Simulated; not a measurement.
Stepwise reaction of `C[N](C)[Cd][N](C)C` with hydrogen sulfide, as a gas-phase model of exchange steps in deposition or etching. ΔE in kJ/mol.

Computed with an electronic-structure code on PBE0-D4/def2-TZVP structures; ΔE is electronic, products minus reactants. CCSD(T)/CBS adds triple-zeta CCSD(T) − MP2 to the extrapolated MP2 energy (def2 sets, frozen cores). This one scheme is used for every species. Functionals use def2-TZVPP. B3LYP here is the variant with VWN-RPA as its local correlation; programs differ in this. def2 core potentials past Kr. For Cd outer-core shells are correlated without core-valence functions, which leaves a few kJ/mol of doubt a bond. One conformer a species, not always the lowest.

```csv
step,reaction,PBE-D4,B3LYP-D4,ωB97M-V,CCSD(T)/CBS
1,`C[N](C)[Cd][N](C)C` + H₂S → `C[N](C)[Cd][SH]` + `CNC`,-111.3,-113.4,-118.5,-117.2
2,`C[N](C)[Cd][SH]` + H₂S → `[SH][Cd][SH]` + `CNC`,-110.7,-113.1,-117.7,-115.5
```

Problem. By hand: ΔE of the 2 steps together at CCSD(T)/CBS.

Solution. (-117.2) + (-115.5) = -232.7 kJ/mol, or -116.3 kJ/mol a step.

In ΔE the steps differ by no more than 1.7 kJ/mol. All are downhill at CCSD(T)/CBS. PBE-D4 differs from CCSD(T)/CBS by 4.8 to 5.9 kJ/mol a step. Isolated molecules leave out the surface, adducts and barriers. Largest T1 diagnostic: 0.014.

Wall-clock times of runs on species here (3 to 19 atoms): PBE-D4/def2-TZVPP single point (5 runs), 0.2 to 11 s each on 2 threads, plus one NVIDIA H100 GPU for 2 of the runs; PBE0-D4/def2-TZVP vibrational analysis (3 runs), 2.9 to 67 s each on 2 threads. The processor was AMD EPYC 7R13 (where recorded). Some hosts and some GPUs were shared with other jobs. The program was a development build.
